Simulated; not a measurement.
Problem. Am+, configuration [Rn] 5f5.5 7s1 7p1.5 (fractional occupations, a model configuration). Method: scalar-relativistic Kohn-Sham, PBE, spin-unpolarised, spherical densities, point nucleus; computed with a radial shooting solver on a logarithmic mesh with Libxc functionals. Some entries of the table are withheld. Estimate them.

| orbital | occ. | eigenvalue (hartree) | r(max) (bohr) |
|---|---|---|---|
| 1s | 2 | -4618.617 | 0.007640 |
| 2s | 2 | -874.7813 | 0.04588 |
| 2p | 6 | -717.5672 | 0.03962 |
| 3s | 2 | -223.6154 | 0.1302 |
| 3p | 6 | -180.3493 | 0.1339 |
| 3d | 10 | -144.8681 | 0.1096 |
| 4s | 2 | -58.51297 | 0.2894 |
| 4p | 6 | -44.41070 | 0.3111 |
| 4d | 10 | -30.92556 | 0.3138 |
| 4f | 14 | -16.86679 | 0.2708 |
| 5s | 2 | -13.64555 | 0.5962 |
| 5p | 6 | -9.21530 | 0.6643 |
| 5d | 10 | -4.73534 | 0.7458 |
| 6s | 2 | -2.44357 | 1.254 |
| 6p | 6 | (1) | 1.499 |
| 5f | 5.5 | -0.68163 | 0.9416 |
| 7s | 1 | -0.45124 | (2) |
| 7p | 1.5 | -0.26560 | 3.980 |

Solution. 
(1) 6p eigenvalue (hartree): -1.36339
(2) 7s r(max) (bohr): 3.021

The calculation behind this needed 0.22 s of wall time on one thread (processor not recorded).
